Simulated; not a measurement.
Results of a calculation; reference values are marked as such.
Task: The radium ion Ra+, configuration [Rn] 7s1. Level of theory: non-relativistic Kohn-Sham, r2SCAN, spin-polarised, spherical densities, point nucleus; open shells are filled with parallel spins first (spin-orbit coupling, left out, can overturn this in heavy ions); meta-GGA in the generalised Kohn-Sham scheme; relativity is left out, which matters for an element this heavy (a radial shooting solver on a logarithmic mesh with Libxc functionals). Some entries of the table are withheld. Estimate them.

| orbital | occ. | eigenvalue (Ry) | <r> (bohr) | <r^2> (bohr^2) |
|---|---|---|---|---|
| 1s up | 1 | -6737.081 | 0.01719 | 0.0003949 |
| 1s down | 1 | -6737.081 | 0.01719 | 0.0003949 |
| 2s up | 1 | -1158.619 | 0.07207 | 0.006085 |
| 2s down | 1 | -1158.619 | 0.07207 | 0.006085 |
| 2p up | 3 | -1118.539 | 0.06083 | 0.004476 |
| 2p down | 3 | -1118.539 | 0.06083 | 0.004476 |
| 3s up | 1 | -287.4224 | 0.1800 | 0.03692 |
| 3s down | 1 | -287.4223 | 0.1800 | 0.03692 |
| 3p up | 3 | -268.0778 | 0.1710 | 0.03379 |
| 3p down | 3 | -268.0775 | 0.1710 | 0.03379 |
| 3d up | 5 | -232.0076 | 0.1486 | 0.02572 |
| 3d down | 5 | -232.0074 | 0.1486 | 0.02572 |
| 4s up | 1 | -70.50739 | 0.3873 | 0.1687 |
| 4s down | 1 | -70.50684 | 0.3873 | 0.1687 |
| 4p up | 3 | -61.68561 | 0.3880 | 0.1706 |
| 4p down | 3 | -61.68503 | 0.3880 | 0.1706 |
| 4d up | 5 | -45.33364 | 0.3872 | 0.1723 |
| 4d down | 5 | -45.33303 | 0.3872 | 0.1723 |
| 4f up | 7 | -22.94073 | 0.3807 | 0.1702 |
| 4f down | 7 | -22.94011 | 0.3807 | 0.1702 |
| 5s up | 1 | -14.99777 | 0.8214 | 0.7529 |
| 5s down | 1 | -14.99646 | 0.8214 | 0.7528 |
| 5p up | 3 | -11.73054 | 0.8632 | 0.8354 |
| 5p down | 3 | -11.72911 | 0.8631 | 0.8352 |
| 5d up | 5 | -6.13390 | 0.9850 | (1) |
| 5d down | 5 | -6.13158 | 0.9847 | (2) |
| 6s up | 1 | -2.53732 | 1.886 | 3.971 |
| 6s down | 1 | -2.53306 | 1.890 | 3.985 |
| 6p up | 3 | -1.67924 | 2.140 | 5.150 |
| 6p down | 3 | -1.67470 | 2.131 | 5.090 |
| 7s up | 1 | -0.53447 | 4.782 | 25.33 |

Result: 
(1) 5d up <r^2> (bohr^2): 1.103
(2) 5d down <r^2> (bohr^2): 1.102

Cost: the calculation behind this needed 0.32 s (wall time) on one thread (processor not recorded).
